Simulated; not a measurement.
Question: Coulomb parameter of the 5f shell of the nobelium ion No3+ in the model configuration [Rn] 5f12 6d1, as a second difference U = [E(n + 0.5) + E(n - 0.5) - 2 E(n)] / (0.5)^2 with all orbitals relaxed. "Bare": the charge of the atom changes with n. "Screened": the 6d shell takes up the change at fixed total charge, which measures U(5f,5f) + U(6d,6d) - 2 U(5f,6d). All-electron calculation, scalar-relativistic Kohn-Sham, LDA (Slater exchange, Perdew-Wang correlation), spin-unpolarised, spherical densities, point nucleus. Program: a radial shooting solver on a logarithmic mesh with Libxc functionals. Estimate both.

Answer: U(bare) = 16.802 eV, U(screened by 6d) = 3.506 eV, against the Slater integral F0(5f,5f) = 25.216 eV with frozen orbitals.

Timing: 5 timed runs behind this took 0.22 to 0.23 s of wall time each (median 0.22 s), on one thread (processor not recorded).
